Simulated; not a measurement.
The numbers below are computed, except where a source is named.
Isoelectronic series with 32 electrons, each ion in its NIST ground configuration. Code: a radial shooting solver on a logarithmic mesh with Libxc functionals. Model: Dirac Kohn-Sham, BLYP, spin-unpolarised, spherical densities, finite nucleus; open shells fill j = l - 1/2 first; Fermi nuclear charge, rms radius of each element as measured or else 0.836 A^(1/3) + 0.57 fm. Total energies (hartree) and mean radii <r> (bohr):

ion        configuration  E (hartree)   4p1/2   4s1/2
Ge     [Ar] 3d10 4s2 4p2  -2099.33126   2.885   2.112
Zr8+   [Ar] 3d10 4s2 4p2  -3581.05276   1.179   1.111
Cd16+  [Ar] 3d10 4s2 4p2  -5499.68715  0.8007  0.7815
Ba24+  [Ar] 3d10 4s2 4p2   -7872.6024  0.6095  0.6046
Gd32+  [Ar] 3d10 4s2 4p2  -10724.4665  0.4909  0.4917
Hf40+  [Ar] 3d10 4s2 4p2  -14088.4050  0.4090  0.4125
Hg48+  [Ar] 3d10 4s2 4p2  -18008.7247  0.3484  0.3532
Ra56+  [Ar] 3d10 4s2 4p2  -22545.0061  0.3013  0.3067
Cm64+  [Ar] 3d10 4s2 4p2  -27781.0517  0.2632  0.2689
Rf72+  [Ar] 3d10 4s2 4p2  -33835.2066  0.2313  0.2373

Cost: 10 timed runs behind this needed 0.08 to 0.1 s of wall time each (median 0.08 s), on one thread (processor not recorded).
